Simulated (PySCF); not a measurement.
Isomers of C6H14N2, mass 114.116 u with the commonest isotopes. Theory: PBE0/pcSseg-1 in PySCF (dipole) on a GFN2-xTB geometry, gas phase. One conformer each, none proved a minimum here; rigid rotors.

Question: Order these by rotational constant A, largest first.
A. `[CH2:1]=[CH:2][CH2:3][N:4]([NH2:5])[CH:6]([CH3:7])[CH3:8]` with C1–C2–C3–N4 19°, C2–C3–N4–N5 74°, C3–N4–N5–H 45° and -74°, C3–N4–C6–C7 -70°
B. `[CH3:1][CH2:2]/[CH:3]=[N:4]\[NH:5][CH:6]([CH3:7])[CH3:8]` with C1–C2–C3–N4 -84°, C3–N4–N5–C6 -159°, N4–N5–C6–C7 -51°
C. `[CH3:1][CH2:2][N:3]([CH3:4])[NH:5][CH:6]1[CH2:7][CH2:8]1` with C1–C2–N3–C4 -74°, C2–N3–N5–C6 -153°, N3–N5–C6–C7 -170°
D. `[CH3:1][CH2:2][CH2:3][CH2:4]/[CH:5]=[N:6]\[NH:7][CH3:8]` with C1–C2–C3–C4 180°, C2–C3–C4–C5 180°, C3–C4–C5–N6 -173°, C5–N6–N7–C8 162°

Answer: D (8678 MHz), C (5179 MHz), B (4294 MHz), A (3702 MHz).

Question: Order these by rotational constant C, largest first.
A. `[CH3:1][CH2:2][N:3]([CH3:4])[NH:5][CH:6]1[CH2:7][CH2:8]1` with C1–C2–N3–C4 -74°, C2–N3–N5–C6 -153°, N3–N5–C6–C7 -170°
B. `[CH2:1]=[CH:2][CH2:3][N:4]([NH2:5])[CH:6]([CH3:7])[CH3:8]` with C1–C2–C3–N4 19°, C2–C3–N4–N5 74°, C3–N4–N5–H 45° and -74°, C3–N4–C6–C7 -70°
C. `[CH2:1]=[CH:2][CH2:3][NH:4][NH:5][CH2:6][CH2:7][CH3:8]` with C1–C2–C3–N4 -127°, C2–C3–N4–N5 178°, C3–N4–N5–C6 83°, N4–N5–C6–C7 169°, N5–C6–C7–C8 -63°
D. `[CH3:1][CH2:2][CH2:3][CH2:4]/[CH:5]=[N:6]\[NH:7][CH3:8]` with C1–C2–C3–C4 180°, C2–C3–C4–C5 180°, C3–C4–C5–N6 -173°, C5–N6–N7–C8 162°

Answer: B (1123 MHz), A (913.0 MHz), C (643.9 MHz), D (576.8 MHz).

Question: Order these by rotational constant B, smallest first.
A. `[CH3:1][CH2:2][N:3]([CH3:4])[NH:5][CH:6]1[CH2:7][CH2:8]1` with C1–C2–N3–C4 -74°, C2–N3–N5–C6 -153°, N3–N5–C6–C7 -170°
B. `[CH2:1]=[CH:2][CH2:3][NH:4][NH:5][CH2:6][CH2:7][CH3:8]` with C1–C2–C3–N4 -127°, C2–C3–N4–N5 178°, C3–N4–N5–C6 83°, N4–N5–C6–C7 169°, N5–C6–C7–C8 -63°
C. `[CH3:1][CH2:2]/[CH:3]=[N:4]\[NH:5][CH:6]([CH3:7])[CH3:8]` with C1–C2–C3–N4 -84°, C3–N4–N5–C6 -159°, N4–N5–C6–C7 -51°
D. `[CH2:1]=[CH:2][CH2:3][N:4]([NH2:5])[CH:6]([CH3:7])[CH3:8]` with C1–C2–C3–N4 19°, C2–C3–N4–N5 74°, C3–N4–N5–H 45° and -74°, C3–N4–C6–C7 -70°
E. `[CH3:1][CH2:2][CH2:3][CH2:4]/[CH:5]=[N:6]\[NH:7][CH3:8]` with C1–C2–C3–C4 180°, C2–C3–C4–C5 180°, C3–C4–C5–N6 -173°, C5–N6–N7–C8 162°

Answer: E (602.9 MHz), B (658.1 MHz), C (958.3 MHz), A (1004 MHz), D (1223 MHz).

```json
{"SMILES": "CCN(C)NC1CC1", "point group": "C1", "Ia (u·Å²)": "97.59", "Ib (u·Å²)": "503.18", "Ic (u·Å²)": "553.52", "κ": "-0.96", "μa (D)": "0.04", "μb (D)": "0.96", "μc (D)": "0.65"}
{"SMILES": "CC/C=N\\NC(C)C", "point group": "C1", "Ia (u·Å²)": "117.69", "Ib (u·Å²)": "527.36", "Ic (u·Å²)": "545.37", "κ": "-0.98", "μa (D)": "0.51", "μb (D)": "1.22", "μc (D)": "1.25"}
{"SMILES": "CCCC/C=N\\NC", "point group": "C1", "Ia (u·Å²)": "58.24", "Ib (u·Å²)": "838.27", "Ic (u·Å²)": "876.21", "κ": "-0.99", "μa (D)": "0.72", "μb (D)": "1.84", "μc (D)": "0.49"}
{"SMILES": "C=CCN(N)C(C)C", "point group": "C1", "Ia (u·Å²)": "136.53", "Ib (u·Å²)": "413.11", "Ic (u·Å²)": "449.93", "κ": "-0.92", "μa (D)": "0.57", "μb (D)": "1.43", "μc (D)": "0.25"}
{"SMILES": "C=CCNNCCC", "point group": "C1", "Ia (u·Å²)": "58.39", "Ib (u·Å²)": "767.89", "Ic (u·Å²)": "784.87", "κ": "-1.00", "μa (D)": "0.62", "μb (D)": "0.77", "μc (D)": "1.09"}
```

Cost: 5 timed runs behind this (PBE0/pcSseg-1 NMR shielding; inputs of 22 atoms) took 31 s to 2.1 min of wall time each (median 1.7 min), on one thread of Arm Neoverse V1 or Arm Neoverse V2 (where recorded). Some hosts were shared with other jobs, which can slow a run.
